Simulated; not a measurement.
Results of a calculation; reference values are marked as such.
Lr LXIX, configuration [Ar] 3d10 4s2 4p5. Code: a radial shooting solver on a logarithmic mesh with Libxc functionals. Model: Dirac Kohn-Sham, exchange-only PBE, spin-unpolarised, spherical densities, finite nucleus; open shells fill j = l - 1/2 first; Fermi nuclear charge, rms radius 5.95 fm (estimated from 0.836 A^(1/3) + 0.57 fm).

Spin-orbit splittings of the eigenvalues, e(l+1/2) - e(l-1/2), with zeta = 2 splitting/(2l+1) and mean radii in bohr:

shell  occ.  splitting (eV)  zeta (eV)  <r> j=l-1/2  <r> j=l+1/2
2p        6            6847       4565      0.03728      0.04908
3p        6            1682       1122       0.1132       0.1330
3d       10           320.6      128.2       0.1137       0.1193
4p        5           583.9      389.3       0.2373       0.2657

The calculation behind this took 0.07 s of wall time on one thread (processor not recorded).
